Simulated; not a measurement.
Reactions of `O[BH][Al]([SiH3])[SiH3]`.

Calculated with an electronic-structure code (gas phase, PBE0-D4/def2-TZVP geometries, no zero-point term in ΔE). CCSD(T)/CBS adds triple-zeta CCSD(T) − MP2 to the extrapolated MP2 energy (def2 sets, frozen cores). This one scheme is used for every species, atoms too. DFT in def2-TZVPP. B3LYP here is the variant with VWN-RPA as its local correlation; programs differ in this. No spin–orbit coupling; open shells (•) take unrestricted orbitals. Spin–orbit coupling would lower the free atoms: a little for Al, B, O, Si. Each species was taken in one conformer, which may not be the lowest.

```tsv
reaction	CCSD(T)/CBS(def2) (kcal/mol)
`O[BH][Al]([SiH3])[SiH3]` + `CF` → `F[CH2][Al]([SiH3])[SiH3]` + `BO`	-2.7
`O[BH][Al]([SiH3])[SiH3]` + CH₄ → `[CH3][Al]([SiH3])[SiH3]` + `BO`	?
`O[BH][Al]([SiH3])[SiH3]` + `C=N` → `C=[N][Al]([SiH3])[SiH3]` + `BO`	-28.7
`O[BH][Al]([SiH3])[SiH3]` + CH₄ → `[CH3][Al]([SiH3])[BH]O` + SiH₄	4.9
`O[BH][Al]([SiH3])[SiH3]` + SiH₄ → `[SiH3][Al]([SiH3])[SiH3]` + `BO`	-10.2
`O[BH][Al]([SiH3])[SiH3]` → Al• + B• + 8 H• + O• + 2 Si•	?
```

Task: Fill in the missing values. (Estimate.)

Result: The calculation gave: `O[BH][Al]([SiH3])[SiH3]` + CH₄ → `[CH3][Al]([SiH3])[SiH3]` + `BO`: -6.5 kcal/mol; `O[BH][Al]([SiH3])[SiH3]` → Al• + B• + 8 H• + O• + 2 Si•: +953.3 kcal/mol.

Largest T1 diagnostic: 0.018, for Al•.

Wall-clock times of runs on species here: PBE0-D4/def2-TZVP vibrational analysis (9 runs), 1.7 s to 4.7 min each. They ran on 2 to 4 threads of various AMD EPYC, Arm Neoverse and Intel Xeon processors (where recorded), plus one NVIDIA H100 GPU for one of the runs. Some shared hosts and GPUs; development build.
